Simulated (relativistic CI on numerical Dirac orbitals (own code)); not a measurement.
**Ds LXXXVIII: q coefficients and field-shift factors**

Method of calculation: Dirac-Coulomb-Breit CI, KLI orbitals optimised for each configuration, derivatives by finite differences, unscaled Slater integrals, QED left out (own radial code, finite nucleus).

CI space (outside the closed core [Ne]): 3s2 3p6 3d5, 3s2 3p5 3d6, 3s2 3p4 3d7, 3s 3p6 3d6, 3p6 3d7, 3s 3p5 3d7, 3s2 3p6 3d4 4s, 3s2 3p6 3d3 4s2. Levels of other configurations are missing.

With x = (α/α₀)² − 1 an excitation energy changes as ω = ω₀ + qx; K = 2q/ω₀ is the relative enhancement. Terms are leading LS components, so labels can repeat. The field-shift factor is F = δν/δ⟨r²⟩ for the transition from the lowest level.

Lowest level 3s2 3p6 3d5 2D_5/2.

```tsv
Level	ω₀ (cm⁻¹)	q (cm⁻¹)	F (GHz/fm²)
3s2 3p6 3d5 4P_5/2	3512881	3.864e+06	891
3s2 3p6 3d5 2H_11/2	3629537	3.781e+06	893
3s2 3p6 3d5 4G_7/2	3642263	3.833e+06	892
3s2 3p6 3d5 4D_3/2	3689953	3.868e+06	894
3s2 3p6 3d5 2G_9/2	3733133	3.819e+06	896
3s2 3p6 3d5 2D_5/2	3803247	3.843e+06	897
3s2 3p6 3d5 2G_7/2	3855351	3.842e+06	898
3s2 3p6 3d5 2S_1/2	3901084	3.885e+06	900
3s2 3p6 3d5 2D_3/2	4148699	3.899e+06	923
3s2 3p6 3d5 6S_5/2	7148103	7.731e+06	1780
3s2 3p6 3d5 4G_11/2	7234983	7.655e+06	1790
3s2 3p6 3d5 4D_7/2	7260736	7.707e+06	1780
3s2 3p6 3d5 4G_9/2	7273142	7.677e+06	1780
```

At this charge energies of transitions that change n are usually good to better than 1 %, and those within a shell (Δn = 0) to a few per cent.

(1) Which transition from the lowest level has the largest |K|?

Results:

(1) 3s2 3p6 3d5 4P_5/2 at 3512881 cm⁻¹, K = 2.2.
